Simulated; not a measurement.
Born–Oppenheimer molecular dynamics of H6NOPSi (10 atoms, charge 0, multiplicity 1). It starts from a relaxed structure.

All numbers below come from RKS LDA/6-31G* in the program.

```yaml
ensemble: NVT, Nosé–Hoover chain
time_step: 1 fs
steps_asked: 150
set_temperature: 700 K
thermostat: time constant 3 fs, chain length 1
seed: 109086
```

Frames 5 fs apart, positions in Å, forces in eV/Å.

Velocities at 30.0 fs (Å/ps):

```
O 4.96 -1.28 -8.65
Si -2.40 3.27 2.58
N -7.23 -7.43 -1.78
P 4.70 -1.11 4.41
H -13.18 21.16 -26.66
H 21.12 5.98 -38.13
H -35.35 17.69 24.02
H -2.99 -11.67 -20.34
H 14.17 -5.22 4.29
H -39.73 38.53 11.62
```

```xyz
10
Properties=species:S:1:pos:R:3:forces:R:3 time_fs=30.0 energy_less_start_eV=0.636 T=733
O -1.074 0.557 -1.785 -1.34 0.06 -0.95
Si 0.256 0.119 -1.013 2.19 -1.96 1.10
N -0.026 -0.985 0.354 0.88 0.95 -0.84
P 0.277 -0.533 2.062 -1.02 -0.01 -1.03
H -1.294 1.471 -1.591 -0.51 0.81 0.00
H 1.079 1.351 -0.719 -0.24 -0.01 0.50
H 1.156 -0.666 -1.961 -0.47 0.04 0.10
H 0.093 -1.984 0.043 0.14 0.97 0.86
H -1.144 -0.607 2.367 0.24 0.17 0.55
H 0.177 0.963 1.943 0.12 -1.04 -0.29
10
Properties=species:S:1:pos:R:3:forces:R:3 time_fs=35.0 energy_less_start_eV=0.956 T=795
O -1.062 0.562 -1.839 -1.32 1.09 -0.36
Si 0.250 0.131 -0.991 0.37 -0.41 1.36
N -0.058 -1.013 0.339 0.50 3.73 0.84
P 0.300 -0.537 2.082 -0.90 0.66 -1.71
H -1.371 1.495 -1.766 0.07 -0.50 0.02
H 1.152 1.368 -0.855 -0.45 -0.29 0.76
H 0.986 -0.646 -1.906 0.96 -1.28 -1.26
H 0.102 -1.949 0.038 0.51 -1.29 0.10
H -1.067 -0.630 2.470 -0.33 -0.23 0.56
H -0.007 0.979 1.972 0.60 -1.48 -0.30
10
Properties=species:S:1:pos:R:3:forces:R:3 time_fs=40.0 energy_less_start_eV=1.026 T=549
O -1.063 0.581 -1.910 -0.17 0.56 0.47
Si 0.248 0.139 -0.956 -0.18 -2.02 -2.77
N -0.087 -1.000 0.331 0.97 0.24 1.54
P 0.320 -0.540 2.092 -0.79 -2.40 -1.10
H -1.484 1.476 -1.983 0.54 -0.68 0.44
H 1.144 1.333 -0.840 -0.04 0.08 0.78
H 0.932 -0.836 -2.039 -0.37 0.80 1.08
H 0.199 -2.001 0.118 -0.26 1.47 0.19
H -1.017 -0.709 2.717 0.53 -0.37 -0.20
H -0.114 0.727 1.928 -0.23 2.31 -0.43
10
Properties=species:S:1:pos:R:3:forces:R:3 time_fs=45.0 energy_less_start_eV=0.865 T=681
O -1.064 0.597 -1.959 1.66 -1.84 1.14
Si 0.245 0.131 -0.948 -1.33 -0.79 -2.42
N -0.097 -0.974 0.349 0.02 1.90 2.24
P 0.329 -0.553 2.092 -1.07 1.16 -1.52
H -1.506 1.426 -2.062 -0.50 1.45 0.33
H 1.121 1.316 -0.664 -0.12 -0.01 0.41
H 0.840 -0.852 -1.958 0.20 0.37 0.43
H 0.261 -1.887 0.189 0.43 -1.35 -0.65
H -0.886 -0.841 2.873 0.10 -0.08 -0.50
H -0.194 0.835 1.832 0.61 -0.82 0.54
10
Properties=species:S:1:pos:R:3:forces:R:3 time_fs=50.0 energy_less_start_eV=0.966 T=809
O -1.047 0.600 -2.000 0.17 1.15 0.78
Si 0.228 0.117 -0.959 -2.04 1.85 0.82
N -0.102 -0.926 0.408 0.86 -1.61 0.12
P 0.332 -0.561 2.079 0.43 1.65 -1.13
H -1.532 1.497 -2.035 1.10 -1.62 0.53
H 1.060 1.289 -0.368 -0.47 -0.38 -0.51
H 0.813 -0.824 -1.804 1.29 -1.25 -1.43
H 0.352 -1.863 0.161 -0.88 1.17 0.23
H -0.722 -1.019 2.934 -0.79 0.10 -0.25
H -0.165 0.849 1.839 0.32 -1.05 0.83
10
Properties=species:S:1:pos:R:3:forces:R:3 time_fs=55.0 energy_less_start_eV=0.995 T=441
O -1.020 0.605 -2.027 1.65 -1.86 0.53
Si 0.199 0.112 -0.966 -0.14 -0.94 0.08
N -0.099 -0.894 0.467 -0.75 0.57 -1.86
P 0.337 -0.560 2.060 1.46 -1.81 1.23
H -1.444 1.439 -1.909 -0.79 1.57 0.41
H 0.911 1.203 -0.180 -0.06 0.37 -0.83
H 0.988 -0.953 -1.857 -0.57 1.20 0.69
H 0.321 -1.739 0.146 0.29 -1.57 -0.05
H -0.699 -1.160 2.922 -0.18 0.57 -0.54
H -0.093 0.720 2.010 -0.91 1.91 0.33
10
Properties=species:S:1:pos:R:3:forces:R:3 time_fs=60.0 energy_less_start_eV=0.848 T=809
O -0.981 0.599 -2.042 -0.88 1.56 0.70
Si 0.170 0.102 -0.971 0.50 -0.81 1.03
N -0.102 -0.867 0.485 -0.07 -1.68 -3.36
P 0.352 -0.567 2.052 0.37 1.47 2.23
H -1.407 1.477 -1.737 0.57 -1.52 -0.59
H 0.765 1.215 -0.198 0.29 0.85 -0.41
H 1.047 -0.835 -1.788 -0.24 0.43 0.09
H 0.277 -1.813 0.179 -0.69 0.89 0.69
H -0.739 -1.166 2.798 -0.21 0.26 -0.01
H -0.175 0.867 2.241 0.35 -1.43 -0.37
10
Properties=species:S:1:pos:R:3:forces:R:3 time_fs=65.0 energy_less_start_eV=0.875 T=724
O -0.943 0.604 -2.053 -0.78 -0.67 -0.68
Si 0.140 0.084 -0.967 1.09 1.39 2.04
N -0.111 -0.856 0.454 -0.42 0.45 -0.82
P 0.372 -0.567 2.060 -0.59 1.19 1.67
H -1.330 1.359 -1.607 -0.90 1.04 0.00
H 0.648 1.395 -0.331 -0.07 -0.40 -0.17
H 1.102 -0.622 -1.717 1.13 -0.96 -1.12
H 0.110 -1.832 0.330 -0.06 -0.90 -0.47
H -0.830 -1.108 2.647 0.06 -0.17 0.40
H -0.215 0.792 2.429 0.53 -0.95 -0.84
10
Properties=species:S:1:pos:R:3:forces:R:3 time_fs=70.0 energy_less_start_eV=1.162 T=345
O -0.925 0.606 -2.066 -1.90 0.38 -0.08
Si 0.126 0.078 -0.951 3.60 0.95 -1.25
N -0.123 -0.850 0.414 -0.21 -1.57 1.46
P 0.387 -0.561 2.077 -0.12 -2.41 -0.08
H -1.379 1.344 -1.571 -0.01 -0.39 -0.85
H 0.545 1.481 -0.471 0.16 -0.62 0.51
H 1.296 -0.582 -1.823 -1.16 0.40 0.66
H -0.072 -1.901 0.378 -0.17 1.00 -0.57
H -0.886 -1.090 2.594 0.63 -0.23 0.28
H -0.175 0.608 2.435 -0.80 2.47 -0.08
10
Properties=species:S:1:pos:R:3:forces:R:3 time_fs=75.0 energy_less_start_eV=1.020 T=1333
O -0.932 0.611 -2.091 -1.20 -0.48 0.01
Si 0.143 0.082 -0.940 1.47 1.48 -2.50
N -0.146 -0.867 0.386 -0.18 -0.47 2.50
P 0.404 -0.569 2.104 -1.21 1.50 -1.10
H -1.534 1.303 -1.720 0.35 -0.42 -0.27
H 0.454 1.438 -0.515 0.73 0.63 1.20
H 1.283 -0.442 -1.825 -0.55 -0.09 0.28
H -0.405 -1.845 0.272 -0.01 -0.34 -0.07
H -0.800 -1.137 2.616 -0.18 -0.24 0.43
H -0.251 0.847 2.347 0.79 -1.57 -0.49
10
Properties=species:S:1:pos:R:3:forces:R:3 time_fs=80.0 energy_less_start_eV=0.972 T=569
O -0.951 0.606 -2.117 0.60 -1.45 0.27
Si 0.169 0.096 -0.943 -1.23 2.89 -0.28
N -0.174 -0.893 0.389 -0.35 -0.75 1.15
P 0.414 -0.570 2.124 -1.35 1.14 -2.01
H -1.645 1.234 -1.882 -0.27 0.28 0.43
H 0.486 1.464 -0.356 0.39 -0.36 0.42
H 1.207 -0.336 -1.809 1.09 -0.78 -0.91
H -0.688 -1.780 0.170 0.60 0.54 0.68
H -0.729 -1.223 2.712 -0.08 0.16 0.15
H -0.213 0.870 2.189 0.60 -1.66 0.10
10
Properties=species:S:1:pos:R:3:forces:R:3 time_fs=85.0 energy_less_start_eV=0.974 T=415
O -0.959 0.588 -2.129 -0.45 0.03 0.93
Si 0.180 0.125 -0.949 0.28 1.00 -0.21
N -0.193 -0.916 0.409 0.30 0.82 0.04
P 0.413 -0.566 2.123 0.43 -3.49 -1.82
H -1.735 1.200 -1.925 1.20 -0.91 0.09
H 0.589 1.416 -0.168 0.08 -0.65 -0.39
H 1.300 -0.391 -1.919 -0.81 0.23 0.71
H -0.812 -1.706 0.216 0.16 -0.34 0.43
H -0.696 -1.244 2.804 0.19 0.47 -0.19
H -0.110 0.647 2.105 -1.40 2.85 0.40
```

Of the whole run (150 fs, mean temperature of the second half 696 K): The conserved energy stayed within 2.8 meV per atom of its start (net change 0.78 meV per atom), so the integration is sound. A run of 0.15 ps of so small a system gives no equilibrium averages.

Run time: 77 s on 1 thread of AMD EPYC 9R45 (Zen 5), on a shared host, peak memory 0.12 GiB.
